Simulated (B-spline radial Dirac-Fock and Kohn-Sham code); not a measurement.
**Electron momentum distribution of Fm²⁵⁺: Compton profiles**

System: fermium as Fm²⁵⁺ in the configuration 1s2 2s2 2p6 3s2 3p6 3d10 4s2 4p6 4d10 4f14 5s2 5p6 5d7.

These are calculated numbers from a radial B-spline solver; the model is the impulse approximation on Dirac-Fock densities. pz is in atomic units of momentum; subshell profiles are per electron, for a selection of subshells; open shells are spread over both j values by their weights.

```
 pz   J total   J 2p3/2   J 4f7/2   J 5s1/2   J 5d5/2
  0     4.228    0.0138    0.0405     0.185     0.107
0.4     4.214    0.0138    0.0405     0.179     0.107
0.5     4.206    0.0138    0.0405     0.176     0.107
0.6     4.197    0.0138    0.0405     0.172     0.107
0.8     4.172    0.0138    0.0405     0.163     0.107
  1     4.138    0.0138    0.0405     0.152     0.107
1.2     4.097    0.0138    0.0405     0.139     0.107
1.4     4.046    0.0138    0.0405     0.126     0.106
1.6     3.987    0.0138    0.0405     0.112     0.106
1.8     3.918    0.0138    0.0405    0.0985     0.105
  2     3.839    0.0138    0.0405    0.0855     0.103
2.5     3.607    0.0138    0.0405    0.0578    0.0971
  3     3.336    0.0138    0.0405    0.0389    0.0864
  4     2.780    0.0138    0.0403    0.0243    0.0559
  5     2.337    0.0138    0.0397    0.0234    0.0280
  7     1.794    0.0138    0.0362    0.0152   0.00776
 10     1.194    0.0136    0.0258   0.00372   0.00625
 15    0.6061    0.0129   0.00983   0.00250   0.00122
 20    0.3522    0.0116   0.00309  0.000657  0.000553
 30    0.1456   0.00791  0.000299  0.000298  0.000349
 40   0.07152   0.00462  3.58e-05  0.000135  0.000112
 60   0.02395   0.00131  1.06e-06  1.26e-05  1.01e-05
100  0.005964  0.000121    < 1e-6  7.83e-06    < 1e-6
```

J(0) = 4.228. The 5p3/2 subshell gives the largest part, 13 %.

Mean momentum ⟨p⟩ by subshell (a.u.): 1s1/2 132, 2s1/2 46.8, 2p1/2 60.3, 2p3/2 45.6, 3s1/2 22.8, 3p1/2 27.1, 3p3/2 22.7, 3d3/2 27.3, 3d5/2 26.1, 4s1/2 12.3, 4p1/2 13.9, 4p3/2 12.1, 4d3/2 13.7, 4d5/2 13.2, 4f5/2 14.7, 4f7/2 14.4, 5s1/2 6.73, 5p1/2 7.32, 5p3/2 6.62, 5d3/2 7.10, 5d5/2 6.91.
